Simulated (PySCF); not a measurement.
Finite-field polarisability of N⁺ (nitrogen, charge +1)

[He] 2s2 2p2, high-spin 3P determinant. All numbers are calculated (PySCF 2.14, scalar relativity by spin-free X2C-1e, in x2c-TZVPPall with one added diffuse shell each of s, p, d type (6s4p3d1f, 40 functions)). Frozen: 1s2. Energy changes in a uniform field (μhartree):

```tsv
axis	F (au)	HF	MP2	CCSD	CCSD(T)
x	0.0071	-100.042	-90.373	-91.287	-91.379
x	0.0142	-400.157	-361.591	-365.187	-365.556
y	0.0072	-100.300	-96.008	-94.646	-94.655
y	0.0144	-401.243	-384.100	-378.659	-378.697
```

By symmetry the remaining axis equals y.

(1) Derive α along x at CCSD(T) from the two fields.

(2) And the mean polarisability at each level?

## Answers

(1) With ΔE = −αF²/2 − γF⁴/24, α = −(16 ΔE(F) − ΔE(2F))/(6F²) = 3.625 bohr³.

(2) The components xx, yy, zz at CCSD(T) are 3.625, 3.652, 3.652, the third axis being equal by symmetry to one of the two computed. Means: HF 3.903, MP2 3.664, CCSD 3.641, CCSD(T) 3.643 bohr³.
